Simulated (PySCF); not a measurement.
## Run times: astatine in x2c-TZVPPall

Measured wall times of calculations with PySCF 2.14 in x2c-TZVPPall (11s7p6d3f, 83 functions), with scalar relativity by spin-free X2C-1e, run from one Python driver. Hardware: 1 thread of Neoverse-V1 on a shared host, 1.3 GiB allowed. The two-electron integrals over 83 functions were computed once and kept in memory (6.1 CPU seconds with the set-up); the times below exclude them. Kohn-Sham runs start from converged Hartree-Fock orbitals.

Launch command (the driver calls PySCF for each step listed in the task file):

```bash
OMP_NUM_THREADS=1 python atomrun2.py TASK.json OUT
```

```
                    species                           step  iterations  wall time (s)
At²⁺ [Xe] 4f14 5d10 6s1 6p4  UHF with spin-orbit constants           7            1.1
At²⁺ [Xe] 4f14 5d10 6s1 6p4                            LDA           6            2.1
At²⁺ [Xe] 4f14 5d10 6s1 6p4                            PBE           6            4.1
At²⁺ [Xe] 4f14 5d10 6s1 6p4                           PBE0           7            5.1
At²⁺ [Xe] 4f14 5d10 6s1 6p4                         r2SCAN           7            9.1
At²⁺ [Xe] 4f14 5d10 6s1 6p4                          B97-3           8            5.9
At²⁺ [Xe] 4f14 5d10 6s1 6p4                      CAM-B3LYP           7             12
At²⁺ [Xe] 4f14 5d10 6s1 6p4                        wB97X-V           7             12
At²⁺ [Xe] 4f14 5d10 6s1 6p4                           ROHF           6           0.43
At²⁺ [Xe] 4f14 5d10 6s1 6p4              MP2 (5 electrons)                       0.23
At²⁺ [Xe] 4f14 5d10 6s1 6p4             MP2 (23 electrons)                        0.5
```

Peak memory of the process: 0.47 GiB. Times on a shared host vary from run to run.
